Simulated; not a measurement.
Po2+, 82 electrons, occupied as [Hg] 6p2.

All-electron calculation, Dirac Kohn-Sham, PBE, spin-unpolarised, spherical densities, point nucleus; open shells are shared between the two j in proportion to 2j + 1; speed of light set to 1370.36 atomic units (10 times the physical value, a model run). Program: a radial shooting solver on a logarithmic mesh with Libxc functionals.

Energy parts (hartree):
total: -20692.0630
kinetic: 20713.0734
electron-nucleus: -49178.0090
Hartree: 8149.4924
exchange-correlation: -376.6198

Orbitals (lengths in bohr, moments of r in powers of bohr):
orbital      occ.  eigenvalue (hartree)      <r^2>       <r^4>      <r>  small-component weight
1s1/2           2             -3056.626  0.0004326   4.718e-07  0.01799                9.28e-04
2s1/2           2             -518.9845   0.006693  0.00007499  0.07558                2.07e-04
2p1/2           2             -500.2939   0.004925  0.00004674  0.06379                2.08e-04
2p3/2           4             -499.5988   0.004937  0.00004693  0.06387                2.08e-04
3s1/2           2             -125.7023    0.04100    0.002495   0.1897                7.04e-05
3p1/2           2             -116.7621    0.03759    0.002188   0.1804                7.00e-05
3p3/2           4             -116.6086    0.03765    0.002195   0.1805                6.99e-05
3d3/2           4             -99.93753    0.02878    0.001435   0.1571                6.91e-05
3d5/2           6             -99.89572    0.02880    0.001437   0.1572                6.91e-05
4s1/2           2             -29.18104     0.1916     0.05247   0.4127                2.40e-05
4p1/2           2             -25.21410     0.1947     0.05547   0.4145                2.31e-05
4p3/2           4             -25.17665     0.1950     0.05563   0.4148                2.31e-05
4d3/2           4             -17.84429     0.2001     0.06233   0.4170                2.12e-05
4d5/2           6             -17.83520     0.2002     0.06239   0.4171                2.12e-05
4f5/2           6              -7.85001     0.2094     0.08228   0.4203                1.78e-05
4f7/2           8              -7.84767     0.2094     0.08232   0.4204                1.78e-05
5s1/2           2              -5.69859     0.9084       1.177   0.9013                6.60e-06
5p1/2           2              -4.32169      1.035       1.567   0.9592                5.82e-06
5p3/2           4              -4.31431      1.036       1.572   0.9600                5.81e-06
5d3/2           4              -2.03874      1.518       3.701    1.151                4.06e-06
5d5/2           6              -2.03746      1.519       3.706    1.151                4.06e-06
6s1/2           2              -1.08180      5.391       42.27    2.197                1.19e-06
6p1/2    0.666667              -0.77082      7.260       78.38    2.544                8.74e-07
6p3/2     1.33333              -0.76992      7.272       78.63    2.546                8.72e-07

The highest occupied level is 6p3/2 at -20.951 eV. The density falls to 0.001 e/bohr^3 at r = 4.14 bohr.

Time and hardware: the calculation behind this took 0.26 s on one thread (processor not recorded).
